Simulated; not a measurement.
## Nudged elastic band run: C₂H₅SSi, charge +1

The input (input.yaml):

```yaml
crystal:
  periodic: [false, false, false]
  atoms:
    - { symbol: C, position_ang: [0.624278, 0.812931, -0.364959] }
    - { symbol: Si, position_ang: [-0.685789, -0.269266, 0.256176] }
    - { symbol: C, position_ang: [1.018123, -0.715336, -0.12562] }
    - { symbol: S, position_ang: [-2.551235, -0.785471, 0.907128] }
    - { symbol: H, position_ang: [0.595897, 1.159941, -1.407575] }
    - { symbol: H, position_ang: [1.085293, 1.553452, 0.303821] }
    - { symbol: H, position_ang: [1.728125, -0.914425, 0.689658] }
    - { symbol: H, position_ang: [1.245244, -1.309865, -1.021887] }
    - { symbol: H, position_ang: [-3.059946, 0.468038, 0.763267] }
total_charge: 1
basis:
  gaussian: { orbitals: def2-SVP }
hamiltonian:
  xc: pbe0
neb:
  order_check: false
  images: 7
  f_tol: 0.03
  max_iterations: 49
  initial_path: idpp
  final_atoms:
    - { symbol: C, position_ang: [0.62404517, 0.8122836, -0.36682612] }
    - { symbol: Si, position_ang: [-0.68730787, -0.26986775, 0.25138227] }
    - { symbol: C, position_ang: [1.01759207, -0.71563932, -0.12508636] }
    - { symbol: S, position_ang: [-2.55114013, -0.78557894, 0.90611048] }
    - { symbol: H, position_ang: [0.60129512, 1.15962511, -1.40945998] }
    - { symbol: H, position_ang: [1.07987824, 1.55267774, 0.30571752] }
    - { symbol: H, position_ang: [1.24758227, -1.30908806, -1.02123725] }
    - { symbol: H, position_ang: [1.7267718, -0.91341926, 0.69129587] }
    - { symbol: H, position_ang: [-3.05872668, 0.46900588, 0.76811257] }
```

Command:

```bash
$ dft run input.yaml --threads 1 --pin off --max-ram 2048MiB --backend cpu --events-out ev --progress --plain --runs-dir out
```

Output, in part (warnings, iteration lines, the closing report on the highest movable image, with atoms numbered from 0):

```
NEB end point (image 0): max|allowed force component| = 6.228e-3 eV/Å (the criterion of neb.relax_end_points is 1.000e-2)
NEB end point (image 8): max|allowed force component| = 1.024e-2 eV/Å (the criterion of neb.relax_end_points is 1.000e-2)
NEB iter   1: max|band force component| = 2.891e0 eV/Å  barrier→ = 3.1539 eV  barrier← = 3.1539 eV  Δτ_max = 0.2000 Å  (250 SCF iters)
NEB iter   2: max|band force component| = 1.174e0 eV/Å  barrier→ = 2.7726 eV  barrier← = 2.7726 eV  Δτ_max = 0.1996 Å  (208 SCF iters)
NEB iter   3: max|band force component| = 1.809e0 eV/Å  barrier→ = 2.5978 eV  barrier← = 2.5978 eV  Δτ_max = 0.1019 Å  (208 SCF iters)
NEB iter   4: max|band force component| = 9.785e-1 eV/Å  barrier→ = 2.4114 eV  barrier← = 2.4114 eV  Δτ_max = 0.0999 Å  (207 SCF iters)
NEB iter   5: max|band force component| = 6.225e-1 eV/Å  barrier→ = 2.3364 eV  barrier← = 2.3364 eV  Δτ_max = 0.0967 Å  (208 SCF iters)
NEB iter   6: max|band force component| = 4.012e-1 eV/Å  barrier→ = 2.3063 eV  barrier← = 2.3063 eV  CI = image 4  Δτ_max = 0.0191 Å  (207 SCF iters)
NEB iter   7: max|band force component| = 2.009e-1 eV/Å  barrier→ = 2.3017 eV  barrier← = 2.3017 eV  CI = image 4  Δτ_max = 0.0350 Å  (184 SCF iters)
NEB iter   8: max|band force component| = 2.263e-1 eV/Å  barrier→ = 2.3045 eV  barrier← = 2.3045 eV  CI = image 4  Δτ_max = 0.0174 Å  (189 SCF iters)
NEB iter   9: max|band force component| = 9.748e-2 eV/Å  barrier→ = 2.3009 eV  barrier← = 2.3008 eV  CI = image 4  Δτ_max = 0.0094 Å  (170 SCF iters)
NEB iter  10: max|band force component| = 1.653e-2 eV/Å  barrier→ = 2.3000 eV  barrier← = 2.3000 eV  CI = image 4  Δτ_max = 0.0000 Å  (355 SCF iters)
Total energy: -20840.36593850 eV, -765.8693221326 hartree
Atom 0 at     0.763783     0.991762     0.059590 Å, force     0.004418    -0.004594    -0.001408 eV/Å
Atom 1 at    -0.666378    -0.099063    -0.037385 Å, force     0.007492    -0.016540     0.000168 eV/Å
Atom 2 at     1.076074    -0.532093     0.043144 Å, force    -0.003074     0.013781     0.000142 eV/Å
Atom 3 at    -2.477435    -1.084815    -0.146153 Å, force     0.003267     0.010718     0.000865 eV/Å
Atom 4 at     1.059584     1.551020    -0.838625 Å, force    -0.002007     0.001368    -0.000093 eV/Å
Atom 5 at     0.965456     1.511977     1.006046 Å, force     0.000284    -0.000384     0.000968 eV/Å
Atom 6 at     2.060134    -1.006596     0.084147 Å, force    -0.006162    -0.002014     0.000167 eV/Å
Atom 7 at     0.366945    -1.430778    -0.012922 Å, force     0.004568    -0.000633     0.000455 eV/Å
Atom 8 at    -3.148173     0.098584    -0.157835 Å, force    -0.008787    -0.001703    -0.001264 eV/Å
Dipole moment:     0.034228     0.205059     0.005113 e Å
```

It converged. A vibrational analysis at the climbing image gives 2 clearly imaginary modes (1100i, 181i cm⁻¹): a point of higher order, so a lower path passes nearby. Limits of this set-up: the dipole of an ion depends on the origin.

Final band (atoms are numbered from 1 in the order of the input):

```tsv
image	path coordinate (Å)	energy (eV)	angle Si2–C3–H7 (°)
0	0.00	0.00	120
1	0.59	0.08	132
2	1.18	0.41	150
3	1.77	1.25	170
4	2.36	2.30	168
5	2.94	1.26	170
6	3.53	0.42	151
7	4.12	0.08	132
8	4.70	0.00	120
```

Run time: 3.2 min on 1 CPU thread of a shared host.
